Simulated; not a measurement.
`[Cu][c]1ccccc1`. Total charge 0; spin multiplicity 1.

```xyz
12

Cu   -2.303   -2.222    0.449
C    -0.960   -0.926    0.187
C    -0.030   -0.641    1.189
C     0.960    0.314    0.997
C     1.041    1.004   -0.203
C     0.125    0.734   -1.208
C    -0.864   -0.222   -1.015
H    -0.068   -1.165    2.138
H     1.671    0.518    1.790
H     1.813    1.750   -0.353
H     0.180    1.268   -2.151
H    -1.566   -0.412   -1.820
```

(1) What are the harmonic wavenumbers in cm⁻¹ at PBE0-D4/def2-TZVP (finite differences of forces, unscaled)? (An estimate is asked.)

(2) Is this a minimum?

(3) Give the ideal-gas thermochemistry at 298.15 K and 1 bar (rigid rotor, harmonic oscillator; point group C2v, symmetry number 2).

(4) And at 400, 500, 600, 800 and 1000 K?

(5) Rotational constants (cm⁻¹)?

## Answers

(1) The program gave: 136, 169, 283, 398, 444, 625, 670, 715, 732, 862, 908, 963, 988, 1015, 1051, 1096, 1096, 1178, 1208, 1320, 1353, 1461, 1509, 1629, 1633, 3171, 3176, 3187, 3194, 3206.

(2) Yes, all 30 modes are real.

(3) Zero-point energy 235.5 kJ/mol; H(298) − E = 253.7 kJ/mol; entropy 329.2 J/(mol·K), of which translation 170.5, rotation 113.2, vibration 45.5; G(298) − E = 155.6 kJ/mol.

(4) 
```tsv
T (K)	H − E (kJ/mol)	S (J/mol/K)	G − E (kJ/mol)
400	265.3	362.6	120.3
500	279.4	393.8	82.5
600	295.6	423.2	41.6
800	332.7	476.5	-48.5
1000	374.5	523.0	-148.5
```

(5) 0.1929, 0.03598, 0.03032.

Wall-clock times of runs on this molecule (12 atoms): PBE0-D4/def2-TZVP relaxation, 50 s; PBE0-D4/def2-TZVP vibrational analysis, 3.6 min. They ran on one NVIDIA H100 GPU, with 2 threads of AMD EPYC 7R13. The hosts and some GPUs were shared with other jobs. The program was a development build.
